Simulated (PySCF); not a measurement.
**Correlation energy of No²⁺ (nobelium, charge +2)**

[Rn] 5f13 6d1, one real determinant (an excited configuration). Computed with PySCF 2.14 in cc-pVDZ-X2C (9s8p6d4f1g, 100 functions), with scalar relativity by spin-free X2C-1e. Frozen: [Kr] 4d10 4f14; 40 electrons correlated.

MP2 pair energies summed by pair of shells (mhartree):

| pair | energy | share (%) |
| --- | --- | --- |
| 5f-5f | -399.38 | 32.6 |
| 5f-6p | -273.65 | 22.3 |
| 5d-5f | -165.36 | 13.5 |
| 6p-6p | -87.89 | 7.2 |
| 5f-6s | -52.39 | 4.3 |
| 5d-5d | -46.20 | 3.8 |
| 5d-6p | -41.37 | 3.4 |
| 5p-5f | -27.78 | 2.3 |
| 5p-5d | -21.42 | 1.7 |
| 6s-6p | -21.00 | 1.7 |
| 5f-6d | -19.88 | 1.6 |
| 6p-6d | -19.19 | 1.6 |
| 5d-6s | -18.46 | 1.5 |
| 5p-6p | -5.48 | 0.4 |
| 5p-5p | -5.05 | 0.4 |
| 5s-5f | -4.03 | 0.3 |
| 5s-5d | -3.87 | 0.3 |
| 6s-6s | -3.78 | 0.3 |
| 5p-6s | -2.64 | 0.2 |
| 5s-5p | -2.22 | 0.2 |
| 5d-6d | -2.15 | 0.2 |
| 6s-6d | -1.85 | 0.2 |
| 5s-5s | -0.38 | 0.0 |
| 5s-6p | -0.37 | 0.0 |
| 5s-6s | -0.18 | 0.0 |
| 5p-6d | -0.18 | 0.0 |
| 5s-6d | -0.02 | 0.0 |

Total MP2 correlation energy: -1226.2 mhartree.

Same-spin part -481.48 and opposite-spin part -744.72 mhartree; SCS-MP2 scales them by 1/3 and 6/5 to -1054.2 mhartree.

The reference is one real determinant that mixes LS terms of this configuration.

This basis was not built for core-valence correlation, so the inner-shell part is incomplete.
